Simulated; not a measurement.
All-electron atom: Bk73+ in [Ar] 3d6 (the NIST ground configuration).

Method: scalar-relativistic Kohn-Sham, SCAN, spin-polarised, spherical densities, finite nucleus; open shells are filled with parallel spins first (spin-orbit coupling, left out, can overturn this in heavy ions); meta-GGA in the generalised Kohn-Sham scheme; Fermi nuclear charge, rms radius 5.82 fm (estimated from 0.836 A^(1/3) + 0.57 fm); computed with a radial shooting solver on a logarithmic mesh with Libxc functionals.

Energy parts (hartree):
part                       energy
total                 -26284.9375
kinetic                32611.3170
electron-nucleus      -61695.3074
Hartree                 3106.4387
exchange-correlation    -307.3858

Orbitals (lengths in bohr, moments of r in powers of bohr; <r^-3> diverges for s and p1/2; r(90%) holds 90 % of the orbital's charge):
orbital,occ.,eigenvalue (hartree),r(90%),<r^4>,<r^2>,<r^-3>
1s up,1,-5065.455,0.0235,1.470e-07,0.0002246,-
1s down,1,-5065.417,0.0235,1.470e-07,0.0002246,-
2s up,1,-1131.646,0.0824,0.00001919,0.003302,-
2s down,1,-1130.604,0.0823,0.00001913,0.003298,-
2p up,3,-959.7214,0.0814,0.00001832,0.003031,60290
2p down,3,-958.7688,0.0813,0.00001825,0.003025,60410
3s up,1,-424.9255,0.193,0.0005886,0.01990,-
3s down,1,-423.3914,0.193,0.0005925,0.01997,-
3p up,3,-376.3421,0.202,0.0006927,0.02127,16400
3p down,3,-374.8740,0.202,0.0006980,0.02135,16300
3d up,5,-341.4898,0.187,0.0004988,0.01727,1759
3d down,1,-339.6789,0.187,0.0005043,0.01736,1753

The highest occupied level is 3d down at -9243.1 eV. The electron density at the nucleus is 1.046e+07 e/bohr^3 (large components only). Summed over all electrons, <r^2> = 0.2967 bohr^2, which gives a Langevin (diamagnetic) susceptibility term of -0.235 x 10^-6 cm^3/mol. The spin density at the nucleus is -298 e/bohr^3 (1s -97, 2s -1149, 3s 947). For comparison, the ionisation energy in NIST's Atomic Spectra Database is 9240 eV (theoretical). In exact Kohn-Sham theory the highest level is minus the ionisation energy, but local and semilocal functionals leave it too shallow, through self-interaction and a potential that decays too fast; potentials with the right tail come closer.

Timing: the run behind this needed 0.13 s of wall time on one thread (processor not recorded).
